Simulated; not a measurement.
The structure below was handed to an optimiser as a first guess. [InHCl3]−, start shape: tetrahedral.

```xyz
5

In     0.0000     0.0000     0.1482
H      0.0000     0.0000     1.9536
Cl     2.4007     0.0000    -0.7006
Cl    -1.2003     2.0791    -0.7006
Cl    -1.2003    -2.0791    -0.7006
```
Charge -1, spin multiplicity 1.

Task: Describe the outcome of relaxing it with PBE0-D3(BJ)/def2-TZVPD with def2 ECPs, restricted.

Result: After 5 energy evaluations the energy has fallen by 7.39 kcal/mol and the intended bonds are there, in a shape that is tetrahedral. The end point (C3v): minimum.

Final geometry:
```xyz
5

In     0.0000     0.0000     0.2077
H      0.0000     0.0000     1.9354
Cl     2.2241     0.0000    -0.7144
Cl    -1.1120     1.9261    -0.7144
Cl    -1.1120    -1.9261    -0.7144
```

Bonds are judged by distance (1.2 times the sum of covalent radii, 1.32 for bridging hydrogen, 1.5 where pieces are held stiffly; atoms across a flat four-ring of two O, N, S or halogen bridges, and doubly bridged s-block atoms, are not joined).
